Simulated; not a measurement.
The same ligand exchange along the group Mg, Zn, Cd.

Isolated molecules relaxed with PBE0-D4/def2-TZVP; ΔE leaves out vibrations. CBS: MP2 limit from def2 TZ/QZ plus the TZ coupled-cluster correction, frozen cores. This one scheme is used for every species. Functionals use def2-TZVPP. def2 core potentials past Kr. For Cd, Mg outer-core shells are correlated without core-valence functions, which leaves a few kJ/mol of doubt a bond. Scalar relativity is left out up to krypton. One conformer a species, not always the lowest.

```json
{"reaction": "`[NH2][Mg][SH]` + HCl → `[SH][Mg][Cl]` + NH₃", "r2SCAN-D4 (eV)": "-1.52", "ωB97X-V (eV)": "-1.50", "LDA (SPW92) (eV)": "-1.38", "MP2/CBS(def2) (eV)": "-1.48"}
{"reaction": "`[NH2][Zn][SH]` + HCl → `[SH][Zn][Cl]` + NH₃", "r2SCAN-D4 (eV)": "-1.22", "ωB97X-V (eV)": "-1.23", "LDA (SPW92) (eV)": "-1.06", "MP2/CBS(def2) (eV)": "-1.22"}
{"reaction": "`[NH2][Cd][SH]` + HCl → `[SH][Cd][Cl]` + NH₃", "r2SCAN-D4 (eV)": "-1.37", "ωB97X-V (eV)": "-1.40", "LDA (SPW92) (eV)": "-1.21", "MP2/CBS(def2) (eV)": "-1.35"}
```

Q: Give the CCSD(T)/CBS values in the same order. (Best estimate.)

A: the program gave: -1.47, -1.25, -1.38 eV.

Largest T1 diagnostic: 0.015, for `[NH2][Zn][SH]`.

Wall times of runs on species here (2 to 6 atoms): PBE0-D4/def2-TZVPP single point (8 runs), 0.2 to 1.4 s each; PBE0-D4/def2-TZVP vibrational analysis (8 runs), 1.5 to 34 s each. They ran on 2 to 4 threads of AMD EPYC 7R13 or Arm Neoverse V2 (where recorded). Some hosts were shared, so the times are rough. The program was a development build.
